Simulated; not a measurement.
Species: Cm4+. Configuration: [Hg] 5f6 6p5 6d1 (not the ground configuration). Method: Dirac Kohn-Sham, PBE, spin-unpolarised, spherical densities, point nucleus; open shells are shared between the two j in proportion to 2j + 1; computed with a radial shooting solver on a logarithmic mesh with Libxc functionals.

Radial electron density D(r) = 4 pi r^2 rho(r):

r (bohr),D(r) (e/bohr)
0.0006084,15.72
0.0007083,19.15
0.0008246,23.25
0.0009523,27.85
0.001109,33.55
0.001291,40.22
0.001502,47.94
0.001749,56.75
0.002036,66.67
0.002371,77.60
0.00276,89.39
0.003187,101.1
0.00371,113.5
0.004319,125.4
0.005029,136.1
0.005854,144.8
0.006815,150.6
0.007934,152.9
0.009236,151.5
0.01067,147.4
0.01242,141.3
0.01446,135.6
0.01683,132.9
0.01959,135.7
0.02281,144.9
0.02655,159.3
0.03091,174.8
0.0357,185.4
0.04156,187.3
0.04838,178.5
0.05632,164.0
0.06557,153.4
0.07633,154.9
0.08887,168.4
0.1035,182.2
0.1195,181.7
0.1391,161.5
0.1619,133.1
0.1885,116.9
0.2195,121.6
0.2555,133.8
0.2974,131.5
0.3462,107.6
0.3999,77.60
0.4655,55.06
0.5419,46.68
0.6309,44.32
0.7345,39.45
0.855,31.15
0.9954,22.98
1.159,17.08
1.338,13.12
1.558,9.507
1.814,6.165
2.111,3.444
2.458,1.639
2.862,0.6682
3.331,0.2343
3.878,0.06938
4.479,0.01794
5.214,0.003263
6.07,0.0004151

D(r) has 4 maxima, at r = 0.00806, 0.0396, 0.111, 0.272 bohr, and minima at 0.0170, 0.0693, 0.195 bohr, inside which lie 2.09, 10.80, 30.13 electrons.

The run behind this took 0.22 s on one thread of Arm Neoverse V2. The host was shared with other jobs, which can slow a run.
